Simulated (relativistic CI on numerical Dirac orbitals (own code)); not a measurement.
## Cf4+: 5f valence photoemission

Computed with this model: Dirac-Coulomb-Breit CI, KLI orbitals optimised for each configuration, model QED, valence Slater integrals scaled by 0.8, multiplet model of photoemission in the sudden approximation; configurations [Rn] 5f8 → [Rn] 5f7; 300 K; Lorentzian 0.28 eV and Gaussian 0.3 eV FWHM. Energies are those of the free ion, without screening or charge transfer. The energies are binding energies and can lie tens of eV above those of solids. S is read from ⟨S²⟩ = S(S + 1).

Field parameters in Wybourne normalisation; cubic f-shell fields have B⁴₄ = √(5/14) B⁴₀ and B⁶₄ = −√(7/2) B⁶₀. The field is a parameter set, without covalency.

Computed curve for free ion, scaled to 100 at the maximum (points under 2 are left out and the grid is thinned):

Energy (eV), Intensity and a bar:
```
     51.1        2.1 
     51.3        3.1 
     51.6        7.5 ##
     51.8       19.4 #####
     52.0       50.1 ###############
     52.2       58.6 #################
     52.5       16.0 ####
     52.7        6.9 #
     52.9        4.2 #
     53.1        3.3 
     53.4        3.0 
     53.6        3.3 
     53.8        4.4 #
     54.0        7.6 ##
     54.3       24.8 #######
     54.5       26.1 #######
     54.7       16.4 ####
     54.9       18.4 #####
     55.2       37.3 ###########
     55.4       57.8 #################
     55.6       91.0 ###########################
     55.8      100.0 ##############################
     56.1       73.3 ######################
     56.3       38.5 ###########
     56.5       26.4 #######
     56.7       36.9 ###########
     57.0       47.5 ##############
     57.2       38.6 ###########
     57.4       47.8 ##############
     57.6       37.7 ###########
     57.9       25.8 #######
     58.1       20.1 ######
     58.3       11.8 ###
     58.5       10.6 ###
     58.8       10.8 ###
     59.0        6.0 #
     59.2        3.7 #
     59.4        2.9 
     59.7        2.9 
     59.9        2.3
```

The ground state has S = 2.68, and the centroid lies at 55.61 eV.
